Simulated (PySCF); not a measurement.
## Am⁶⁴⁺: ionisation energy

Am⁶⁴⁺ [Ar] 3d10 4s2 4p1 (2P) → Am⁶⁵⁺ [Ar] 3d10 4s2 (1S), as a difference of total energies. Calculation: PySCF 2.14, in an even-tempered Gaussian basis (18 s from 10 bohr⁻², ratio 2.5; 14 p from 13 bohr⁻², ratio 2.5; 7 d from 23 bohr⁻², ratio 2.5; 4 f from 61 bohr⁻², ratio 2.7; 4 g from 92 bohr⁻², ratio 2.7); the spin-free X2C one-electron Hamiltonian (Gaussian nucleus). Correlated levels: outer shells: [Ne] frozen; virtual orbitals above 40 to 60 times the deepest correlated orbital energy dropped. The calculations carry no spin-orbit coupling.

| method | ionisation energy (eV) |
| --- | --- |
| UHF | 4459.5 |
| LDA | 4462.9 |
| PBE | 4462.4 |
| PBE0 | 4462.0 |
| r2SCAN | 4461.7 |
| PW91 | 4463.2 |
| M06-L | 4460.1 |
| MP2 (outer shells) | 4460.6 |
| SCS-MP2 (outer shells) | 4460.5 |

A first-order spin-orbit estimate (lowest level to lowest level, LS coupling) adds 218.2 eV.

Breit and QED terms and the two-electron picture change are absent.

First order in ζ underestimates the shift of j = l − 1/2 levels at high Z.

For comparison: 4733 ± 24 eV (theoretical estimate listed by NIST; NIST Atomic Spectra Database, ionization energies).
